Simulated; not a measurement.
Values are calculated unless marked as measured or tabulated.
Species: Mt I. Configuration: [Rn] 5f14 6d7 7p2 (a chosen configuration; the ground configuration is not known). Code: a radial shooting solver on a logarithmic mesh with Libxc functionals. Model: scalar-relativistic Kohn-Sham, r2SCAN, spin-unpolarised, spherical densities, finite nucleus; meta-GGA in the generalised Kohn-Sham scheme; Fermi nuclear charge, rms radius 6.02 fm (estimated from 0.836 A^(1/3) + 0.57 fm).

Normalised radial functions P(r) = r R(r), r in bohr:

r	6d	7p
0.0006412	0.0000	0.0007
0.001045	0.0000	0.0014
0.001715	0.0001	0.0029
0.002794	0.0003	0.0061
0.004552	0.0011	0.0122
0.007475	0.0039	0.0233
0.01218	0.0126	0.0397
0.02	0.0381	0.0544
0.03257	0.0955	0.0430
0.05307	0.1762	-0.0193
0.08714	0.1628	-0.0746
0.142	-0.0964	0.0205
0.2313	-0.2476	0.0924
0.3798	0.2195	-0.1151
0.6186	0.2797	-0.0157
1.016	-0.5151	0.2333
1.655	-0.8055	-0.0845
2.696	-0.4533	-0.4891
4.427	-0.1185	-0.4786
7.212	-0.0126	-0.1997
11.84	-0.0002	-0.0274

6d: eigenvalue -9.937 eV, 3 radial nodes at r = 0.123, 0.315, 0.751 bohr, <r> = 1.89 bohr, 90 % of the charge inside 2.89 bohr. 7p: eigenvalue -2.808 eV, 5 radial nodes at r = 0.0471, 0.133, 0.298, 0.632, 1.52 bohr, <r> = 4.17 bohr, 90 % of the charge inside 6.31 bohr.

The run behind this needed 0.23 s of wall time on one thread (processor not recorded).
